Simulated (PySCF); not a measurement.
Compound: C7H12BN.
Atom-mapped SMILES: `[CH3:1][CH:2]1[CH2:3][CH2:4][B:5]([C:6]#[N:7])[CH2:8][CH2:9]1`

Cartesian coordinates in Å at the PBE0-D3(BJ)/def2-SVP level; atoms count from 1:
```xyz
21
C7H12BN angstrom
C     -2.0339    0.9430    0.4521
C     -0.5490    0.9873    0.1213
C      0.0309   -0.4228   -0.0113
C      1.4962   -0.4349   -0.4433
B      2.3722    0.6759    0.2161
C      3.9187    0.5839    0.1293
N      5.0760    0.5109    0.0723
C      1.7108    1.9492    0.8314
C      0.2262    1.7988    1.1616
H     -2.2037    0.4382    1.4177
H     -2.6009    0.3928   -0.3146
H     -2.4611    1.9550    0.5266
H     -0.4301    1.4937   -0.8575
H     -0.5827   -1.0117   -0.7127
H     -0.0655   -0.9276    0.9674
H      1.5772   -0.1853   -1.5251
H      1.9558   -1.4340   -0.3710
H      1.8498    2.7014    0.0229
H      2.2941    2.3607    1.6715
H      0.1193    1.2970    2.1402
H     -0.2430    2.7894    1.2817
```

NICS is the negative of the GIAO shielding at a point without a nucleus: at the ring centre (0) and 1 Å above and below it (1); zz is the component along the ring normal. Level: GIAO CAM-B3LYP/pcSseg-1 (PySCF, non-relativistic, gas phase) on the PBE0-D3(BJ)/def2-SVP geometry, one conformer.

Ring bond lengths (Å): C2–C3 1.530, C3–C4 1.528, C4–B5 1.561, B5–C8 1.561, C8–C9 1.528, C9–C2 1.530.

Q: What do the NICS probes read (ppm)?

A: 
```json
{"ring": "C2–C3–C4–B5–C8–C9", "type": "6-membered ring with B; formal bonds all single", "NICS(0)": "1.6", "NICS(1), two faces": "-0.6 / -1.8", "NICS(1)zz, two faces": "3.0 / 2.7", "rms pucker (Å)": "0.20", "centre to ring atoms, mean (Å)": "1.50"}
```

Q: What can be read from them?

A: 
- C2–C3–C4–B5–C8–C9: mean NICS(1)zz 2.9 ppm, near zero. C2, C3, C4, C8, C9 have four or more neighbours; no verdict on aromaticity is drawn.

Q: At the second NICS(1) probe listed for ring C2–C3–C4–B5–C8–C9, 1 Å off the ring, how large is the induced field along the normal in 14.1 T applied along it?

A: NICSzz × B0 = 2.7 ppm × 14.1 T = 38 μT, along the applied field.

Q: What are the shieldings of the ring atoms and their hydrogens in the same run (means over atoms taken as equivalent)?

A: 
| atoms | environment | σ isotropic (ppm) | principal values of the symmetric part, first atom (ppm) |
| --- | --- | --- | --- |
| C2 | sp3 CH carbon | 147.6 | 143.2, 144.0, 155.7 |
| C3 (×2) | ring CH2 carbon | 149.4 | 135.7, 142.9, 169.5 |
| C4 (×2) | sp3 carbon bound to boron | 151.9 | 126.6, 154.1, 174.8 |
| B5 | three-coordinate boron | 21.8 | -86.8, 32.9, 119.3 |
| H13 | methine hydrogen | 30.20 | 27.1, 29.0, 34.5 |
| H14 (×2) | methylene hydrogen | 29.66 | 24.2, 29.6, 35.2 |
| H15 (×2) | methylene hydrogen | 30.40 | 26.5, 30.0, 34.7 |
| H16 (×2) | methylene hydrogen | 30.48 | 25.8, 29.6, 36.1 |
| H17 (×2) | methylene hydrogen | 29.40 | 24.4, 28.7, 35.0 |

Q: How do the values depend on the level or the medium?

A: 
```tsv
level	NICS(0), C2–C3–C4–B5–C8–C9	mean NICS(1)zz, C2–C3–C4–B5–C8–C9
CAM-B3LYP/pcSseg-1, gas	1.6	2.9
PBE0/pcSseg-1, gas	1.5	2.9
```

The geometry is the same throughout.

Hardware: one thread of an Intel Xeon 6975P-C, no GPU, shared host. Cost: 37 s, 1.2 GiB resident at most. This is the whole shielding run at CAM-B3LYP/pcSseg-1, SCF included.
